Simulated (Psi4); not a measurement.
indium atom (In), doublet (core potentials on In).

Here is a job for Psi4.
```
memory 2 GB

molecule mol {
0 2
  In    0.000000    0.000000    0.000000
}

set basis def2-svpd
set reference uks

energy('svwn')
print_variables()
```

Question: What is the computed <S^2> (SVWN/def2-SVPD in Psi4)?

Answer: 0.751

This value belongs to the state on which the SCF converged, which isn't shown to be the lowest.
